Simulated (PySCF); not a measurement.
Molecule: `[GeH3][NH][GeH2][O][SiH3]`, Ge2H9NOSi.

Cartesian coordinates in Å; atom numbers follow the order of the lines, from 1:
```xyz
14

Si   -2.159    0.745    0.242
O    -1.550   -0.759    0.301
Ge   -0.093   -1.655   -0.018
N     1.388   -0.705    0.405
Ge    1.887    0.830   -0.434
H    -1.771    1.403   -1.012
H    -1.628    1.506    1.379
H    -3.595    0.508    0.339
H    -0.080   -1.928   -1.493
H    -0.197   -2.859    0.871
H     1.653   -0.748    1.379
H     1.691    0.596   -1.895
H     3.339    1.021   -0.104
H     1.113    2.043    0.004
```

Frames of a GFN2-xTB Langevin trajectory at 400 K; GIAO PBE0/pcSseg-1 shieldings in PySCF 2.14, gas phase, non-relativistic; equivalent atoms averaged within each frame.

Scale: 29Si (σref 349.16) and 1H (σref 31.72) vs TMS; H2O for 17O (σref 336.08); GeMe4 for 73Ge (σref 1330.96); 15N (σref 267.73) against NH3 (reference shieldings calculated alike). The references are static minima.

How do the shifts (ppm) fluctuate along the trajectory?

Results:


```
         time (fs)    Si1    O2  Ge3   Ge5    N4  H6/H7/H8  H9/H10  H12/H13/H14    H11
optimised geometry  -40.0  31.6   -9  -135  16.8      5.21    5.11         4.66   0.28
               250  -39.9   7.0   33  -138  -0.7      5.43    5.26         5.11  -2.51
               425  -43.7  23.2   -8  -120  18.3      5.74    5.40         5.24   1.17
               625  -39.5  26.8  -22  -137  22.3      5.29    5.74         5.63   0.59
               800  -35.1  27.4  -13  -147  16.4      5.53    5.93         5.37  -0.21
              1000  -37.9  42.7   10  -148  37.4      5.37    5.24         5.21   1.93
    mean of frames  -39.2  25.4    0  -138  18.8      5.47    5.52         5.31   0.19
standard deviation    3.1  12.7   22    11  13.6      0.17    0.31         0.20   1.70
```

5 frames give an uncertainty of the mean of about the standard deviation over 2.2 at best, since frames this close in time may not be independent; classical motion lacks zero-point vibration, and the reference would need the same averaging.

Cost: 6 timed runs behind this (PBE0/pcSseg-1 NMR shielding; inputs of 14 atoms) needed 17 to 42 s of wall time each (median 17 s), on one thread of AMD EPYC 9R14 (where recorded). Some hosts were shared with other jobs, which can slow a run.
